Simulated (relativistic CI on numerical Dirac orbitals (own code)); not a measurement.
# Sensitivity of the levels of Og¹⁸⁺ to α and to the nuclear radius

Computed by Dirac-Coulomb-Breit CI, separate exchange-only KLI orbitals for each configuration, derivatives by finite differences, unscaled Slater integrals, QED left out (own radial code, finite nucleus).

Configurations in the expansion (outside the closed core [Xe] 4f14 5d10): 5f14 6s2 6p6, 5f14 6s2 6p5 6d, 5f14 6s2 6p5 6f, 5f14 6s 6p6 6d, 5f14 6s2 6p5 7s, 5f13 6s2 6p6 6d. Double excitations out of closed p, d and f shells are left out; levels of such configurations are missing from the list, as are those of other unlisted configurations, and high levels can miss mixing partners.

With x = (α/α₀)² − 1 an excitation energy changes as ω = ω₀ + qx; K = 2q/ω₀ is the relative enhancement. Terms are leading LS components, so labels can repeat. The field-shift factor is F = δν/δ⟨r²⟩ for the transition from the lowest level.

Lowest level 5f14 6s2 6p6 1S_0.

```csv
Level,ω₀ (cm⁻¹),q (cm⁻¹),K,F (GHz/fm²)
5f14 6s2 6p5 6d 3P°_0,525530,29530,0.112,300
5f14 6s2 6p5 6d 3P°_1,543297,34440,0.127,311
5f14 6s2 6p5 6d 3F°_3,554458,30520,0.11,302
5f14 6s2 6p5 6d 3D°_2,558596,30690,0.11,306
5f14 6s2 6p5 6d 3F°_4,623348,101900,0.327,423
5f14 6s2 6p5 6d 1D°_2,631255,100900,0.32,436
5f14 6s2 6p5 6d 3D°_3,650041,100800,0.31,429
5f14 6s2 6p5 6d 1P°_1,712662,91320,0.256,522
5f14 6s2 6p5 7s 3P°_2,923512,-576600,-1.25,6910
5f14 6s2 6p5 7s 1P°_1,938055,-542000,-1.16,6540
5f13 6s2 6p6 6d 3P°_2,1151460,-336800,-0.585,718
5f13 6s2 6p6 6d 3H°_5,1161094,-339300,-0.584,724
5f13 6s2 6p6 6d 3F°_3,1169758,-338100,-0.578,724
```

At this charge energies of transitions that change n are usually good to better than 1 %, and those within a shell (Δn = 0) to a few per cent.
